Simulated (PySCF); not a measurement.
CH8ClN3Si, SMILES NC[Si](N)(N)Cl.

Geometry: B3LYP-D3(BJ)/def2-SVP. This is a generated structure with no PubChem entry under its InChIKey; it may be hypothetical. Other conformers were not sampled.

Two levels are set side by side: TDA-PBE/def2-SVPD (PySCF) and TDA-LC-ωPBE/def2-SVPD (PySCF). Vertical, same geometry. The lowest singlet is HOMO→LUMO 100 % with PBE and HOMO→LUMO 38 %, HOMO→LUMO+3 24 %, HOMO→LUMO+1 13 %, HOMO→LUMO+7 7 % with the other functional; states are paired by order. Differences are taken from unrounded values.

| quantity | TDA-LC-ωPBE |
|---|---|
| lowest singlet excitation (eV) | 6.76 |
| lowest triplet excitation (TDA) (eV) | 6.41 |

### Question
What does TDA-PBE give, and how far is it from TDA-LC-ωPBE? (An estimate is asked for; the answer gives what the named calculation found.)

### Answer

```json
[
 {"quantity": "lowest singlet excitation (eV)", "TDA-PBE": "4.62", "TDA-PBE minus TDA-LC-ωPBE": "-2.15"},
 {"quantity": "lowest triplet excitation (TDA) (eV)", "TDA-PBE": "4.56", "TDA-PBE minus TDA-LC-ωPBE": "-1.85"}
]
```

A lower first singlet is the usual sign of a functional without exact exchange. Differences between two approximate levels are no errors against the true value.

Rough cost on one machine, each run with all the roots and properties that it gave: TDA-LC-ωPBE against TDA-PBE about 3 times.
